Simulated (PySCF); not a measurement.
## Ionisation energy of Cf⁶⁵⁺ by level of theory

Cf⁶⁵⁺ [Ar] 3d10 4s2 4p3 [4p1/2^2 4p3/2^1, M_J = 3/2] → Cf⁶⁶⁺ [Ar] 3d10 4s2 4p2 [4p1/2^2, M_J = 0], as a difference of total energies. All numbers are calculated (PySCF 2.14, the two-component X2C-1e Hamiltonian, in an even-tempered Gaussian basis (15 s from 12 bohr⁻², ratio 2.8; 14 p from 16 bohr⁻², ratio 2.8; 8 d from 29 bohr⁻², ratio 2.8; 4 f from 67 bohr⁻², ratio 3)). Correlated levels: [Ne] frozen; the 76 highest virtual spinors dropped. "Screened" scales the spin-orbit matrix elements by Boettger's factors to mimic the two-electron term; Breit and QED terms are absent.

| method | ionisation energy (eV) |
| --- | --- |
| GHF (spin-free) | 4692.5 |
| GMP2 (spin-free) | 4693.4 |
| GHF (screened spin-orbit) | 4565.5 |
| GMP2 (screened spin-orbit) | 4566.4 |

Breit and QED terms and the two-electron picture change are absent.

The spin-free rows relax to the high-spin LS determinant and lack the spin-orbit shift.

The labels give the starting determinants; with spin-orbit coupling the two ends relaxed to ⟨J²⟩ = 3.75, ⟨L²⟩ = 2.79, ⟨S²⟩ = 1.62 and ⟨J²⟩ = 0.00, ⟨L²⟩ = 1.48, ⟨S²⟩ = 1.48.

For comparison: 4570 ± 30 eV (theoretical estimate listed by NIST; NIST Atomic Spectra Database, ionization energies).
